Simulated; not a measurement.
`N[SiH](F)[O][SbH2]` + CH₃OH → `CO[SiH](N)F` + `[OH][SbH2]`  (ligand exchange at the Si–O bond)

Computed with an electronic-structure code on PBE0-D4/def2-TZVP structures; ΔE is electronic, products minus reactants. CCSD(T)/CBS adds triple-zeta CCSD(T) − MP2 to the extrapolated MP2 energy (def2 sets, frozen cores). This one scheme is used for every species. DFT in def2-TZVPP. def2 core potentials past Kr. For Sb outer-core shells are correlated without core-valence functions, which leaves a few kJ/mol of doubt a bond. Each species was taken in one conformer, which may not be the lowest.

| level | ΔE (kJ/mol) | difference from CCSD(T)/CBS |
| --- | --- | --- |
| LDA (SPW92) | 13.7 | -5.2 |
| r2SCANh-D4 | 17.0 | -1.9 |
| ωB97M-V | 17.6 | -1.3 |
| r2SCANh | 16.2 | -2.7 |
| CAM-B3LYP | 13.1 | -5.8 |
| HF/def2-SVP | 23.7 | 4.8 |
| HF/def2-TZVPP | 16.8 | -2.1 |
| MP2/def2-TZVPP | 19.5 | 0.6 |
| SCS-MP2/def2-QZVPP | 18.7 | -0.2 |
| CCSD/CBS(def2) | 18.6 | -0.3 |
| CCSD(T)/CBS | 18.9 | 0 |

Largest T1 diagnostic among the species: 0.014.

The D4 term adds +5.3 kJ/mol with B3LYP and +2.9 kJ/mol with PBE0; it sums over pairs of atoms, weighted by their polarisabilities, and B3LYP, whose exchange is more repulsive, gets the larger term. At CCSD(T), def2-SVP lies +5.2 kJ/mol from the extrapolated value and def2-TZVPP +0.5 kJ/mol. Leaving LDA and LC-ωPBE aside and taking each functional with its dispersion term where it has one, the values, not all of them listed here, spread over 5.8 kJ/mol, from B2PLYP to BHLYP-D4.

B3LYP here is the variant with VWN-RPA as its local correlation; programs differ in this.

CCSD(T)/CBS has its own doubt, a few kJ/mol and more with outer-core shells, so smaller differences from it don't rank the levels.

Wall times of runs on species here (5 to 11 atoms): PBE0-D4/def2-TZVPP single point (4 runs), 1.1 to 3.9 s each on 2 to 4 threads; r2SCANh-D4/def2-TZVPP single point (4 runs), 2.2 to 6.5 s each on 2 to 4 threads; MP2/def2-QZVPP single point (3 runs), 4.6 to 25 s each on 2 to 4 threads; CCSD(T)/def2-QZVPP single point, 87 s on 2 threads. The processor was Arm Neoverse V1 (where recorded). Some hosts were shared, and the program was a development build.
